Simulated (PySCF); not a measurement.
Os(Cp)2 (C10H10Os), SMILES [Os+2].c1cc[cH-]c1.c1cc[cH-]c1 (of its parts, which are bonded in the computed structure), neutral, multiplicity 1. Atoms are numbered in the order given.

```xyz
21

Os     0.0000     0.0000     0.0000
C      0.3766     1.1591     1.8188
C      1.2188     0.0000     1.8188
C      0.3766    -1.1591     1.8188
C     -0.9860    -0.7164     1.8188
C     -0.9860     0.7164     1.8188
H      0.7129     2.1942     1.8365
H      2.3072     0.0000     1.8365
H      0.7129    -2.1942     1.8365
H     -1.8665    -1.3561     1.8365
H     -1.8665     1.3561     1.8365
C      0.3766    -1.1591    -1.8188
C      1.2188     0.0000    -1.8188
C      0.3766     1.1591    -1.8188
C     -0.9860     0.7164    -1.8188
C     -0.9860    -0.7164    -1.8188
H      0.7129    -2.1942    -1.8365
H      2.3072     0.0000    -1.8365
H      0.7129     2.1942    -1.8365
H     -1.8665     1.3561    -1.8365
H     -1.8665    -1.3561    -1.8365
```
Charge 0, spin multiplicity 1.

Coordinates come from a PBE0-D3(BJ)/def2-SVP optimisation. The multiplicity is an assumed one; no other spin state was optimised. The isomer is the one that the SMILES or the coordinates give; other isomers of the formula were not compared. The def2 effective core potentials stand for the cores of Os; spin–orbit coupling is left out.

The numbers are results of PBE/def2-SVP (PySCF), not measurements.

Atomic charges (e):

| atom | Mulliken | Löwdin |
|---|---|---|
| Os1 | ? | -0.49 |
| C2 | ? | 0.00 |
| C3 | ? | 0.00 |
| C4 | ? | 0.00 |
| C5 | ? | 0.00 |
| C6 | ? | 0.00 |
| H7 | ? | 0.04 |
| H8 | ? | 0.04 |
| H9 | ? | 0.04 |
| H10 | ? | 0.04 |
| H11 | ? | 0.04 |
| C12 | ? | 0.00 |
| C13 | ? | 0.00 |
| C14 | ? | 0.00 |
| C15 | ? | 0.00 |
| C16 | ? | 0.00 |
| H17 | ? | 0.04 |
| H18 | ? | 0.04 |
| H19 | ? | 0.04 |
| H20 | ? | 0.04 |
| H21 | ? | 0.04 |

Q: Some entries are withheld; supply them. (Estimate from the structure and the level; the computed values follow.)

A: 
- Os1, Mulliken: -0.35
- C2, Mulliken: 0.02
- C3, Mulliken: 0.02
- C4, Mulliken: 0.02
- C5, Mulliken: 0.02
- C6, Mulliken: 0.02
- H7, Mulliken: 0.02
- H8, Mulliken: 0.02
- H9, Mulliken: 0.02
- H10, Mulliken: 0.02
- H11, Mulliken: 0.02
- C12, Mulliken: 0.02
- C13, Mulliken: 0.02
- C14, Mulliken: 0.02
- C15, Mulliken: 0.02
- C16, Mulliken: 0.02
- H17, Mulliken: 0.02
- H18, Mulliken: 0.02
- H19, Mulliken: 0.02
- H20, Mulliken: 0.02
- H21, Mulliken: 0.02
